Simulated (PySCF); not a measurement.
## Th (thorium, neutral) across methods

[Rn] 5f1 6d1 7s2, one real determinant (an excited configuration). Computed with PySCF 2.14 in cc-pVDZ-X2C (9s8p6d4f1g, 100 functions), with the spin-free X2C one-electron Hamiltonian (Gaussian nucleus).

```json
{"method": "PBE", "E (hartree)": "-26452.42", "mean ε 7s β (eV)": "-3.752", "mean ε 6d α (eV)": "-2.928", "mean ε 5f α (eV)": "-1.656", "Σ⟨r²⟩ (bohr²)": "108.6", "⟨S²⟩": "2.002"}
{"method": "LDA", "E (hartree)": "-26437.02", "mean ε 7s β (eV)": "-3.949", "mean ε 6d α (eV)": "-2.878", "mean ε 5f α (eV)": "-1.577", "Σ⟨r²⟩ (bohr²)": "107.9", "⟨S²⟩": "2.002"}
{"method": "r2SCAN", "E (hartree)": "-26451.94", "mean ε 7s β (eV)": "-3.759", "mean ε 6d α (eV)": "-3.235", "mean ε 5f α (eV)": "-2.063", "Σ⟨r²⟩ (bohr²)": "109.9", "⟨S²⟩": "2.009"}
{"method": "UHF", "E (hartree)": "-26444.79260", "mean ε 7s β (eV)": "-4.919", "mean ε 6d α (eV)": "-5.231", "mean ε 5f α (eV)": "-6.463", "Σ⟨r²⟩ (bohr²)": "113.5", "⟨S²⟩": "2.011"}
{"method": "PBE0", "E (hartree)": "-26451.89", "mean ε 7s β (eV)": "-4.250", "mean ε 6d α (eV)": "-3.670", "mean ε 5f α (eV)": "-2.964", "Σ⟨r²⟩ (bohr²)": "108.9", "⟨S²⟩": "2.003"}
```

⟨L²⟩ = 18.05 against 30 for a pure H term, so this real determinant mixes terms. Spin-orbit coupling, absent here, splits the open shell strongly.
